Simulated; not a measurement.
The numbers below are computed, except where a source is named.
Problem. Valence configurations of the uranium ion U3+ (all share [Rn]). Code: a radial shooting solver on a logarithmic mesh with Libxc functionals. Model: Dirac Kohn-Sham, PBE, spin-unpolarised, spherical densities, finite nucleus; open shells fill j = l - 1/2 first; Fermi nuclear charge, rms radius 5.8571 fm. Order these by energy: 5f2 7p1; 5f2.5 7p0.5; 5f3; 5f2 6d1; 5f2 7s1; 6d2 7s1; 5f1 7s1 7p1; 5f1 6d1 7p1; 6d1 7s1 7p1.

Solution. From the lowest, in eV above it: 5f3 0.000; 5f2 6d1 4.218; 5f2.5 7p0.5 4.753; 5f2 7s1 5.829; 5f2 7p1 10.590; 5f1 6d1 7p1 17.842; 5f1 7s1 7p1 20.624; 6d2 7s1 22.357; 6d1 7s1 7p1 31.028. NIST lists [Rn] 5f3 as the ground configuration; this level of theory agrees among the configurations tried. The energies are those of spherical spin-averaged densities, not of single terms.

Time and hardware: 9 timed runs behind this took 0.16 to 0.18 s of wall time each (median 0.17 s), on one thread (processor not recorded).
